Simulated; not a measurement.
`C[SiH](F)SS` → `C[Si]F` + `SS`  (silylene formation by 1,1-elimination)

Program: an electronic-structure code. Geometries: PBE0-D4/def2-TZVP. ΔE: electronic, gas phase. CCSD(T)/CBS is the MP2 limit (def2-TZVPP, def2-QZVPP) plus CCSD(T) − MP2 in def2-TZVPP, frozen cores. This one scheme is used for every species. Functionals use def2-TZVPP. Each species was taken in one conformer, which may not be the lowest.

```tsv
level	ΔE (eV)
B97M-V	2.76
ωB97M-V	2.67
revPBE	2.42
BLYP	2.27
r2SCAN0	2.94
MP2/def2-SVP	2.79
CCSD(T)/def2-SVP	2.56
CCSD/def2-TZVPP	2.65
```

What does CCSD(T)/CBS give? (Estimate.)

The calculation gave: +2.76 eV. The listed levels differ from it by 0.00, -0.09, -0.34, -0.49, 0.18, 0.03, -0.20, -0.11 eV.

What do rigid-rotor, harmonic-oscillator terms from PBE0-D4/def2-TZVP frequencies (298.15 K, 1 bar) make of the CCSD(T)/CBS value? (An estimate is asked.)

The calculation gave: ΔZPE = -0.12 eV, ΔH = +2.67 eV, ΔS = 167 J/(mol·K), ΔG = +2.15 eV.

Largest T1 diagnostic among the species: 0.014.

In def2-TZVPP, CCSD(T) changes the Hartree–Fock value by +0.10 eV (the triples alone add +0.04 eV) and MP2 changes it by +0.32 eV. From r2SCAN to r2SCAN0 (25 % exact exchange), in def2-TZVPP and without D4, ΔE moves by +0.04 eV. The D4 term adds +0.21 eV with B3LYP and +0.12 eV with PBE0; it sums over pairs of atoms, weighted by their polarisabilities, and B3LYP, whose exchange is more repulsive, gets the larger term.

CCSD(T)/CBS has its own doubt, a few kJ/mol and more with outer-core shells, so smaller differences from it don't rank the levels.

B3LYP here is the variant with VWN-RPA as its local correlation; programs differ in this.

Wall-clock times of runs on species here (4 to 10 atoms): CCSD(T)/def2-SVP single point (3 runs), 0.2 to 4.1 s each; wB97M-V/def2-TZVPP single point (3 runs), 2.6 to 10 s each; CCSD(T)/def2-TZVPP single point (3 runs), 2.1 s to 2 min each; CCSD(T)/def2-QZVPP single point (2 runs), 21 s to 2 min each. They ran on 2 to 4 threads of various AMD EPYC and Arm Neoverse processors. The hosts were shared, and the program was a development build.
